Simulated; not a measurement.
`CO[SiH](F)[Se]C` and `CO[SiH](F)[O][GeH3]` differ in one atom or group.

PBE0-D4/def2-TZVP geometries, multiplicity 1. Each molecule was computed in one conformer, which needn't be the lowest.

Scalar relativity is left out up to krypton.

```csv
property,`CO[SiH](F)[Se]C`
HOMO–LUMO gap (PBE/def2-TZVPP) / eV,4.64
LUMO energy (PBE0/def2-TZVPP) / eV,-0.22
LUMO energy (PBE/def2-TZVPP) / eV,-1.11
HOMO energy (PBE/def2-TZVPP) / eV,-5.75
size of the dipole moment (PBE/def2-TZVPP) / D,2.31
HOMO–LUMO gap (B3LYP/def2-TZVPP) / eV,6.20
```

(1) What does the change do to each property? (Estimate.)

Answers

(1) Computed: 
```
                                      property  `CO[SiH](F)[O][GeH3]`  shift
           HOMO–LUMO gap (PBE/def2-TZVPP) / eV                   6.25   1.61
            LUMO energy (PBE0/def2-TZVPP) / eV                   0.13   0.35
             LUMO energy (PBE/def2-TZVPP) / eV                  -0.77   0.34
             HOMO energy (PBE/def2-TZVPP) / eV                  -7.02  -1.27
size of the dipole moment (PBE/def2-TZVPP) / D                   1.67  -0.64
         HOMO–LUMO gap (B3LYP/def2-TZVPP) / eV                   8.28   2.08
```

With PBE0 the HOMO falls by 1.73 eV and the LUMO rises by 0.35 eV, so the gap widens by about 2.08 eV. PBE moves the HOMO by -1.27 eV and ωB97M-V by -1.98 eV. Dipoles are sizes alone; their direction can turn.

B3LYP here is the variant with VWN-RPA as its local correlation; programs differ in this.

Spin–orbit coupling is left out; it splits and shifts lone-pair levels of the heavy atoms by tenths of an eV.

Positive LUMOs are unbound, so they and the gaps depend on the basis.

Wall-clock times of runs on species here (13 atoms): PBE0-D4/def2-TZVPP single point (2 runs), 2.4 to 4.3 s each on one NVIDIA H100 GPU, with 2 to 3 threads; PBE0-D4/def2-TZVP vibrational analysis, 1.9 min on one NVIDIA H100 GPU, with 3 threads. The processor was AMD EPYC 7R13 (where recorded). Some hosts and some GPUs were shared with other jobs. The program was a development build.
